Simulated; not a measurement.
A geometry optimisation was started from the structure below. [hexafluorodisilane]+ (intended: bonds 6 F–Si, 1 Si–Si), flat 2D drawing taken as the geometry.

```xyz
8

F     -0.8389     1.6778     0.0000
Si    -0.8389     0.0000     0.0000
F     -0.8389    -1.6778     0.0000
F     -2.5168     0.0000     0.0000
Si     0.8389     0.0000     0.0000
F      0.8389    -1.6778     0.0000
F      0.8389     1.6778     0.0000
F      2.5168     0.0000     0.0000
```
Charge +1, spin multiplicity 2.

Method: PBE0/def2-TZVP, unrestricted.

After 102 energy evaluations the energy has fallen by 367.0 kcal/mol and it ends as separated F3Si + F3Si (closest contact F3···F6 27.3 Å, total charge +1). Against the intended bonding: No longer counted as bonds: Si2–Si5 (1.68 → 28.22 Å). The end point (Cs): no bound minimum reached, the pieces drift apart.

Final geometry:
```xyz
8

F    -13.6992     1.3078    -0.7323
Si   -14.1125    -0.0020    -0.0168
F    -13.6779    -1.3024    -0.7367
F    -13.8965    -0.0028     1.5166
Si    14.1121    -0.0021    -0.0370
F     13.6651    -1.3020    -0.7503
F     13.6851     1.3082    -0.7434
F     13.9239    -0.0047     1.5000
```

Another start of this set ends 24.2 kcal/mol lower at this level (the bound cation, a D3d minimum with a long one-electron Si–Si bond of 2.74 Å, beyond the distance cut-off below). At the end point <S²> = 0.75. The run left the plane of its flat start without a push: numerical noise or an electronic solution of lower symmetry broke it. The two pieces end with the same shape and almost no dipole along the line joining them, so each carries half the charge. This is an artefact of PBE0's delocalisation error: the real fragments are SiF3+ and a SiF3 radical. Both energy differences above refer to this half-charged state, so the 24.2 kcal/mol is not a dissociation energy. Distances between the pieces and their soft modes are only loosely converged. Bonds are judged by distance (1.2 times the sum of covalent radii, 1.32 for bridging hydrogen, 1.5 where pieces are held stiffly; atoms across a flat four-ring of two O, N, S or halogen bridges, and doubly bridged s-block atoms, are not joined).
